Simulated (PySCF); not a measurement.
Choosing a molecule for a target property.

All species are isolated and taken at one optimised geometry (atoms past krypton carry core potentials, spin–orbit coupling is left out); the electronic structure was computed with PySCF and density fitting.

The conformers computed, where there is a choice (atom-mapped SMILES and torsion angles):
- `[CH3:1][CH2:2][B:3]([O:4][CH3:5])[O:6][CH3:7]`: C1–C2–B3–O4 179°, C2–B3–O4–C5 0°, C2–B3–O6–C7 -179°
- `[SH:1][c:2]1[cH:3][cH:4][cH:5][cH:6][c:7]1[Br:8]`: H–S1–C2–C3 180°
- `[F:1][CH:2]([F:3])[C@:4]1([C:5]([F:6])([F:7])[F:8])[CH2:9][O:10][BH:11][O:12]1`: F1–C2–C4–C5 -179°, C2–C4–C5–F6 52°
- `[CH3:1][CH:2]([CH3:3])[O:4][SiH2:5][SeH:6]`: C1–C2–O4–Si5 -65°, C2–O4–Si5–Se6 -43°, H–Se6–Si5–O4 87°
- `[CH:1]#[C:2][CH2:3][CH2:4][CH:5]([CH3:6])[CH3:7]`: C2–C3–C4–C5 57°, C3–C4–C5–C6 -177°
- `[CH3:1][CH2:2][SiH2:3][O:4][SiH3:5]`: C1–C2–Si3–O4 59°, C2–Si3–O4–Si5 48°
- `[CH3:1][C:2](=[O:3])[NH:4][SiH2:5][O:6][SiH3:7]`: C1–C2–N4–Si5 -179°, C2–N4–Si5–O6 179°, N4–Si5–O6–Si7 172°

The conformers of `Br[SiH]1CCOCC1` aren't listed.

(1) Wanted: HOMO energy above -7.5 eV (CAM-B3LYP/def2-SVPD) and HOMO–LUMO gap below 8.7 eV (CAM-B3LYP/def2-SVPD), at PBE0-D3(BJ)/def2-SVP geometries. Which candidate meets both?
A. `Br[SiH]1CCOCC1`
B. `[H][Si]([H])(NC(C)C)NC(C)C`
C. `FC(F)[C@]1(C(F)(F)F)COBO1`
D. `C1=CSCC1`
E. `Sc1ccccc1Br`
F. `CCB(OC)OC`
G. `C#[C][Cd][C]#C`

(2) Wanted: vertical ionisation energy below 9.7 eV (ΔSCF CAM-B3LYP/def2-SVPD) and smallest rotational constant above 2 GHz (PBE0-D3(BJ)/def2-SVP), at PBE0-D3(BJ)/def2-SVP geometries. Which candidate meets both?
A. `S1C=CCC1`
B. `C#CCCC(C)C`
C. `CC(C)O[SiH2][SeH]`
D. `CCB(OC)OC`

(3) Wanted: lowest triplet excitation (Tamm–Dancoff) below 6 eV (TDA CAM-B3LYP/def2-SVPD) and dipole moment above 1.2 D (CAM-B3LYP/def2-SVPD), at PBE0-D3(BJ)/def2-SVP geometries. Which candidate meets both?
A. `CC[SiH2]O[SiH3]`
B. `CC(C)O[SiH2][SeH]`
C. `FC(F)[C@]1(C(F)(F)F)COBO1`
D. `C#[C][Cd][C]#C`
E. `CCB(OC)OC`
F. `C(C(C)C)CC#C`

(4) Wanted: lowest singlet excitation between 7.4 eV and 8 eV (TDDFT CAM-B3LYP/def2-SVPD) and electronic spatial extent ⟨r²⟩ about the centre of nuclear charge below 1700 bohr² (CAM-B3LYP/def2-SVPD), at PBE0-D3(BJ)/def2-SVP geometries. Which candidate meets both?
A. `FC(F)[C@]1(C(F)(F)F)COBO1`
B. `Sc1ccccc1Br`
C. `CCB(OC)OC`
D. `[SiH3]O[SiH2]CC`
E. `CC(=O)N[SiH2]O[SiH3]`

## Answers

(1) D. Computed values:
| species | HOMO energy | HOMO–LUMO gap |
| --- | --- | --- |
| FC(F)[C@]1(C(F)(F)F)COBO1 | -10.61 eV | 11.58 eV |
| CCB(OC)OC | -9.58 eV | 10.51 eV |
| C#[C][Cd][C]#C | -9.20 eV | 8.94 eV |
| Br[SiH]1CCOCC1 | -9.02 eV | 9.96 eV |
| [H][Si]([H])(NC(C)C)NC(C)C | -8.00 eV | 9.24 eV |
| Sc1ccccc1Br | -7.77 eV | 8.02 eV |
| C1=CSCC1 | -7.15 eV | 8.36 eV |

(2) A. Computed values:
```csv
species,vertical ionisation energy,smallest rotational constant
S1C=CCC1,8.03 eV,2.944 GHz
CC(C)O[SiH2][SeH],9.38 eV,0.768 GHz
C#CCCC(C)C,9.96 eV,1.397 GHz
CCB(OC)OC,10.37 eV,1.267 GHz
```

(3) B. Computed values:
```
                  species  lowest triplet excitation (Tamm–Dancoff)  dipole moment
           C#[C][Cd][C]#C                                   4.66 eV         0.00 D
        CC(C)O[SiH2][SeH]                                   4.94 eV         1.62 D
             C(C(C)C)CC#C                                   5.35 eV         0.61 D
          CC[SiH2]O[SiH3]                                   6.93 eV         1.09 D
FC(F)[C@]1(C(F)(F)F)COBO1                                   7.32 eV         0.34 D
                CCB(OC)OC                                   7.48 eV         1.41 D
```

(4) C. Computed values:
```csv
species,lowest singlet excitation,electronic spatial extent ⟨r²⟩ about the centre of nuclear charge
Sc1ccccc1Br,4.90 eV,1652 bohr²
CC(=O)N[SiH2]O[SiH3],5.72 eV,1800 bohr²
[SiH3]O[SiH2]CC,7.23 eV,943 bohr²
CCB(OC)OC,7.62 eV,983 bohr²
FC(F)[C@]1(C(F)(F)F)COBO1,8.34 eV,1579 bohr²
```

Wall-clock times: PBE0-D3(BJ)/def2-SVP geometry optimisation (4 runs, 11 to 19 atoms), 34 s to 3.4 min each on one thread; TDDFT CAM-B3LYP/def2-SVPD (11 runs, 7 to 27 atoms), 32 s to 10 min each on 1 to 2 threads. They ran on various AMD EPYC, Arm Neoverse and Intel Xeon processors (where recorded). This isn't a like-for-like benchmark. Some hosts were shared, so the times are rough.
